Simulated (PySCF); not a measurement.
**Finite-field polarisability of Sn⁻ (tin, charge -1)**

[Kr] 4d10 5s2 5p3, high-spin 4S determinant. All numbers are calculated (PySCF 2.14, a scalar-relativistic core potential, in def2-TZVPPD with the def2 core potential (28 electrons)). Frozen: 4s2 4p6 4d10. Energy changes in a uniform field (μhartree):

```tsv
axis	F (au)	HF	MP2	CCSD	CCSD(T)
x	0.0012	-97.142	-93.926	-94.847	-94.918
x	0.0024	-388.659	-375.743	-379.432	-379.710
```

Task: Derive α along x at CCSD(T) from the two fields.

Result: With ΔE = −αF²/2 − γF⁴/24, α = −(16 ΔE(F) − ΔE(2F))/(6F²) = 131.8 bohr³.

Task: And the mean polarisability at each level?

Result: HF 134.9, MP2 130.4, CCSD 131.7, CCSD(T) 131.8 bohr³.

The polarisability of an anion needs two sets of diffuse s and p functions; this basis lacks them, so these values show the method and not the converged property.
